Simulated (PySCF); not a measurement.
Species: C3ClN2O3 (charge -1).
Atom-mapped SMILES: `[O:1]=[C:2]([O-:3])[c:4]1[n:5][o:6][c:7]([Cl:8])[n:9]1`

Structure used (GFN2-xTB), in Å, numbered top down from 1:
```xyz
9
C3ClN2O3 angstrom
O     -2.425   -0.935   -0.953
C     -1.900    0.058   -0.465
O     -2.331    1.167   -0.179
C     -0.341   -0.136   -0.139
N      0.320   -1.230   -0.354
O      1.623   -0.988    0.062
C      1.593    0.276    0.498
Cl     3.023    0.940    1.094
N      0.452    0.854    0.410
```

Probes without a nucleus sit at each ring's centroid and 1 Å off its mean plane on both sides; NICS is minus the shielding there, NICSzz its component along the normal. Level: GIAO PBE0/pcSseg-1 (PySCF, non-relativistic, gas phase) on the GFN2-xTB geometry, one conformer.

Ring bond lengths (Å), with Mayer bond orders in brackets: C4–N5 1.297 (1.68), N5–O6 1.389 (0.91), O6–C7 1.337 (1.11), C7–N9 1.282 (1.68), N9–C4 1.383 (1.17).

Problem. What do the NICS probes read (ppm)?

Solution. 
```
          ring                                                       type  NICS(0)  NICS(1), two faces  NICS(1)zz, two faces  rms pucker (Å)  centre to ring atoms, mean (Å)
C4–N5–O6–C7–N9  5-membered ring with 2 N and O; formal bonds all aromatic    -10.2         -9.9 / -9.9         -23.2 / -23.2            0.00                            1.14
```

Problem. What can be read from them?

Solution. 
- C4–N5–O6–C7–N9: mean NICS(1)zz -23.2 ppm, shielded, aromatic by this magnetic criterion (flat ring, no four-coordinate atom).

Problem. How equal are the bonds by HOMA? HOMA takes Krygowski's 1993 parameters.

Solution. 
- C4–N5–O6–C7–N9: HOMA 0.49; the largest term is that of N5–O6, α(R − Ropt)² = 1.14.

Problem. What is the mean of the two in-plane components of NICS at the first NICS(1) probe listed for ring C4–N5–O6–C7–N9, 1 Å off the ring?

Solution. The isotropic value is a third of the trace: (3 × -9.9 − (-23.2))/2 = -3.3 ppm.

Problem. List the ring angles and the Hirshfeld charges of the ring atoms.

Solution. 
- C4–N5–O6–C7–N9: C4 112.2° (+0.057 e), N5 106.3° (-0.138 e), O6 104.0° (-0.074 e), C7 115.1° (+0.116 e), N9 102.4° (-0.211 e); sum 540.0° against 540° for a flat convex ring.

Problem. What are the shieldings of the ring atoms and their hydrogens in the same run (means over atoms taken as equivalent)?

Solution. 
```
atoms                  environment  σ isotropic (ppm)
   C4  substituted aromatic carbon                9.0
   N5       pyridine-type nitrogen             -151.4
   O6                  ring oxygen              -73.1
   C7         aromatic C–Cl carbon               19.3
   N9       pyridine-type nitrogen              -24.1
```

On one thread, Arm Neoverse N1 (aarch64), shared host with 64 logical CPUs at a one-minute load of 57, this took 41 s of wall time (with the writing of density and orbital grids) and 0.75 GiB of memory at its peak. This is the whole shielding run at PBE0/pcSseg-1, SCF included.
